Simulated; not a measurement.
Results at the PBE0-D4/def2-TZVP geometry: size of the dipole moment (PBE/def2-TZVPP) 1.94 D; HOMO–LUMO gap (PBE/def2-TZVPP) 3.64 eV; size of the dipole moment (B3LYP/def2-TZVPP) 2.01 D.

Each molecule was computed in one conformer, which needn't be the lowest.

Which molecule gave them?
A. `[CH3][Zn][Te][GeH2][F]`
B. `CC(C)=CBF`
C. `C[C@@H](F)[C@@H]1BC1`
D. `C=C(C)B(C)F`

C. The others give `CC(C)=CBF`: 2.83, 4.29, 2.88; `[CH3][Zn][Te][GeH2][F]`: 0.60, 3.65, 0.69; `C=C(C)B(C)F`: 1.44, 4.46, 1.49.

B3LYP here is the variant with VWN-RPA as its local correlation; programs differ in this.

Wall-clock times of runs on species here: PBE0-D4/def2-TZVP vibrational analysis (2 runs), 82 s to 4.3 min each. They ran on 2 to 4 threads of AMD EPYC 7R13 or Intel Xeon Platinum 8259CL, plus one NVIDIA H100 GPU for one of the runs. Shared hosts and GPUs; development build.
